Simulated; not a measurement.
Geometry optimisation, RKS CAM-B3LYP/STO-3G.

input.yaml

```yaml
crystal:
  periodic: [false, false, false]
  atoms:
    - { symbol: B, position_ang: [0.2855, -0.1855, 2.2846] }
    - { symbol: "N", position_ang: [-0.2782, -0.6897, 0.9471] }
    - { symbol: Si, position_ang: [0.0652, 0.5238, -0.3341] }
    - { symbol: C, position_ang: [-0.407, -0.1074, -1.9784] }
    - { symbol: H, position_ang: [1.3908, 0.0733, 2.4105] }
    - { symbol: H, position_ang: [-0.5107, 0.0198, 3.1742] }
    - { symbol: H, position_ang: [0.3108, -1.5409, 0.737] }
    - { symbol: H, position_ang: [1.5878, 0.7748, -0.382] }
    - { symbol: H, position_ang: [-0.5918, 1.8016, 0.0201] }
    - { symbol: H, position_ang: [-0.2504, 0.6317, -2.7374] }
    - { symbol: H, position_ang: [0.0311, -1.0688, -2.1849] }
    - { symbol: H, position_ang: [-1.5563, -0.2879, -1.9227] }
basis:
  gaussian: { orbitals: STO-3G }
hamiltonian:
  xc: cam_b3lyp
relax:
  f_tol: 0.02
  max_steps: 40
scf:
  lower_state_search: "off"
```

Command:

```bash
$ dft run input.yaml --threads 1 --pin off --max-ram 2048MiB --backend cpu --events-out ev --progress --plain --runs-dir out
```

Problem. Where does it end, and by what steps?

Solution. It converged. The force dipped under the threshold on the way, but the program's further checks kept it going. Limits of this set-up: minimal basis. After 22 steps the energy has fallen by 2.392 eV; H5 moved furthest, 1.73 Å.

| step | energy less start (eV) | largest force component (eV/Å) | accepted |
| --- | --- | --- | --- |
| 0 | 0.0000 | 4.157 | yes |
| 1 | -0.5769 | 1.362 | yes |
| 2 | -0.8509 | 1.207 | yes |
| 3 | -1.1417 | 1.227 | yes |
| 4 | -1.4543 | 1.219 | yes |
| 5 | -1.7373 | 1.054 | yes |
| 6 | -1.9863 | 0.932 | yes |
| 7 | -2.1685 | 0.758 | yes |
| 8 | -2.2823 | 0.599 | yes |
| 9 | -2.3223 | 1.409 | yes |
| 10 | -2.3689 | 0.367 | yes |
| 11 | -2.3828 | 0.202 | yes |
| 12 | -2.3875 | 0.090 | yes |
| 13 | -2.3888 | 0.136 | yes |
| 14 | -2.3897 | 0.070 | yes |
| 15 | -2.3915 | 0.042 | yes |
| 16 | -2.3919 | 0.013 | yes |
| 17 | -2.3921 | 0.032 | yes |
| 18 | -2.3922 | 0.033 | yes |
| 19 | -2.3923 | 0.026 | yes |
| 20 | -2.3923 | 0.010 | yes |
| 21 | -2.3921 | 0.068 | no |
| 22 | -2.3923 | 0.004 | yes |

```xyz
12
Properties=species:S:1:pos:R:3
B 0.065 -0.334 2.200
N 0.594 -0.414 0.928
Si 0.325 0.703 -0.419
C -0.602 -0.155 -1.792
H 0.325 -1.153 2.992
H -0.641 0.558 2.472
H 1.216 -1.220 0.720
H 1.609 1.140 -0.906
H -0.421 1.819 0.095
H -0.773 0.530 -2.627
H -0.044 -1.014 -2.177
H -1.576 -0.515 -1.450
```

The run took 49 s on 1 thread of Arm Neoverse V1 (shared host), peak memory 0.14 GiB.
